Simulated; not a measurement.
## Cost against result

Saddle point of C2H7BOS, closed shell (C₂H₇BOS ([CH3][O][B]([CH3])[SH]) → CH₃BS ([CH3][B][S]) + CH₄O ([CH3][OH]) (still joined by a long B–O bond); bonds formed: O2–H5; bonds broken: S4–H5; bonds weakened to dative contacts: B1–O2), PBE0-D4/def2-TZVP structure:

| atom | x (Å) | y (Å) | z (Å) |
| --- | --- | --- | --- |
| B1 | -0.4121 | 0.0383 | 0.9276 |
| O2 | -0.1452 | 1.0432 | -0.1619 |
| C3 | 0.7920 | 0.8089 | -1.2154 |
| S4 | -0.2072 | 0.9950 | 2.3615 |
| H5 | 0.0863 | 1.6920 | 0.7732 |
| C6 | -0.7360 | -1.4273 | 0.5232 |
| H7 | 0.7896 | 1.6796 | -1.8683 |
| H8 | 0.4723 | -0.0704 | -1.7740 |
| H9 | 1.7915 | 0.6467 | -0.8052 |
| H10 | -1.5244 | -1.4689 | -0.2357 |
| H11 | -1.0508 | -2.0180 | 1.3828 |
| H12 | 0.1439 | -1.9189 | 0.0921 |

Barriers are electronic and count from the start structure reached by relaxing down the imaginary mode.

Program: an electronic-structure code. Basis: as named in each row. Cores are frozen in the correlated methods. B3LYP uses VWN-RPA correlation. Extrapolation: Hartree–Fock as exp(−7.88 √X), correlation as X^−2.97.

Times are rough, for one single point on 8 threads of a shared host (Arm Neoverse V2).

The estimate by CCSD(T) at an estimated basis limit (MP2 extrapolated from triple and quadruple zeta, plus CCSD(T) − MP2 in triple zeta) is 176.1 kJ/mol.

```tsv
method	basis	time (s)	barrier (kJ/mol)	method less estimate
HF	STO-3G	under 1	318.9	142.8
PBE-D4	STO-3G	under 1	178.4	2.3
SPW92	def2-SVP	under 1	137.5	-38.6
B3LYP-D4	6-31G	under 1	158.1	-18.0
PBE-D4	def2-SVP	under 1	152.6	-23.4
PBE0-D4	def2-SVP	under 1	168.3	-7.8
SPW92	def2-TZVPP	under 1	139.7	-36.3
PBE-D4	def2-TZVPP	1	153.7	-22.4
BLYP-D4	def2-TZVPP	1	166.0	-10.0
B3LYP-D4	def2-TZVPP	1	177.2	1.1
BHLYP-D4	def2-TZVPP	1	195.6	19.5
PBE0-D4	def2-TZVPP	2	168.8	-7.3
CAM-B3LYP-D4	def2-TZVPP	2	182.9	6.8
wB97M-V	def2-SVP	2	175.5	-0.5
r2SCAN-D4	def2-TZVPP	2	165.2	-10.8
r2SCAN0-D4	def2-TZVPP	2	175.2	-0.9
CCSD(T)	def2-SVP	2	186.2	10.1
RPA on PBE	def2-TZVPP	3	177.8	1.7
B2PLYP	def2-TZVPP	3	176.2	0.2
PBE-QIDH	def2-TZVPP	3	175.4	-0.7
wB97X-V	def2-TZVPP	4	183.3	7.2
wB97M-V	def2-TZVPP	4	177.3	1.3
B97M-V	def2-TZVPP	4	177.4	1.4
MP2	def2-QZVPP	12	167.3	-8.8
CCSD(T)	def2-TZVPP	76	177.9	1.8
```

All methods are single points on the PBE0-D4 structures.

No T1 diagnostic of these runs exceeds 0.015.

Labels in which every atom is bracketed show which atoms are joined, not bond orders.
